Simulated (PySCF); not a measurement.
## The 41-electron isoelectronic series, spin-free X2C

Calculated with PySCF 2.14 from differences of total energies of unrestricted determinants, without spin-orbit coupling. Each ion has its own even-tempered basis scaled to its charge (21s15p11d5f4g for the first); frozen: [Ar] 3d10. Ionisation energies in eV.

```tsv
ion	configuration	UHF	LDA	PBE	PBE0	r2SCAN	MP2 (outer shells)	NIST (with spin-orbit, Breit and QED)
Sb(10+)	[Kr] 4d5 (6S)	215.36	216.00	215.90	216.15	216.38	216.25	214 ± 2.4 (t)
Ba(15+)	[Kr] 4d5 (6S)	392.97	393.44	393.30	393.64	394.06	393.70	390 ± 3 (t)
Ho(26+)	[Kr] 4d5 (6S)	939.96	n/a	n/a	n/a	n/a	n/a	929 ± 4 (t)
Pt(37+)	[Kr] 4d5 (6S)	1698.8	1698.5	1698.6	1699.1	1699.7	1698.9	1680 ± 4 (t)
Ra(47+)	[Kr] 4d5 (6S)	2574.6	n/a	n/a	n/a	n/a	2574.5	2544 ± 4 (t)
Pa(50+)	[Kr] 4d5 (6S)	2872.1	2871.4	2871.5	2872.2	2872.9	2872.0	2837 ± 4 (t)
Np(52+)	[Kr] 4d5 (6S)	3079.5	3078.7	3078.8	3079.5	3080.3	3079.4	3041 ± 4 (t)
Am(54+)	[Kr] 4d5 (6S)	3294.0	3293.1	3293.3	3294.0	3294.8	3293.9	3251 ± 5 (t)
Bk(56+)	[Kr] 4d5 (6S)	3515.4	3514.5	3514.7	3515.4	3516.3	3515.3	3469 ± 5 (t)
Es(58+)	[Kr] 4d5 (6S)	3744.6	3743.6	3743.8	3744.5	3745.4	3744.5	3694 ± 6 (t)
Md(60+)	[Kr] 4d5 (6S)	3981.0	3980.0	3980.2	3980.9	3981.8	3980.9	3926 ± 10 (t)
Lr(62+)	[Kr] 4d5 (6S)	4224.8	4223.7	4223.8	4224.6	4225.5	4224.6	4165 ± 15 (t)
Db(64+)	[Kr] 4d5 (6S)	4475.7	4474.6	4474.8	4475.5	4476.5	4475.6	4411 ± 24 (t)
Bh(66+)	[Kr] 4d5 (6S)	4733.3	4732.0	4732.3	4733.1	4734.0	4733.2	4660 ± 40 (t)
Mt(68+)	[Kr] 4d5 (6S)	4999.1	4997.7	4998.0	4998.8	4999.7	4998.9	4920 ± 50 (t)
```

Each ion has its own basis, so a series isn't perfectly smooth.

NIST values marked (s) are semi-empirical, (t) theoretical. Open shells are high-spin determinants of the terms that Hund's rules give; for the heavier ions, far from LS coupling, these are not the ground levels.

Spin-orbit coupling of the open shells is absent from the calculated values and included in NIST's; it grows fast with Z.
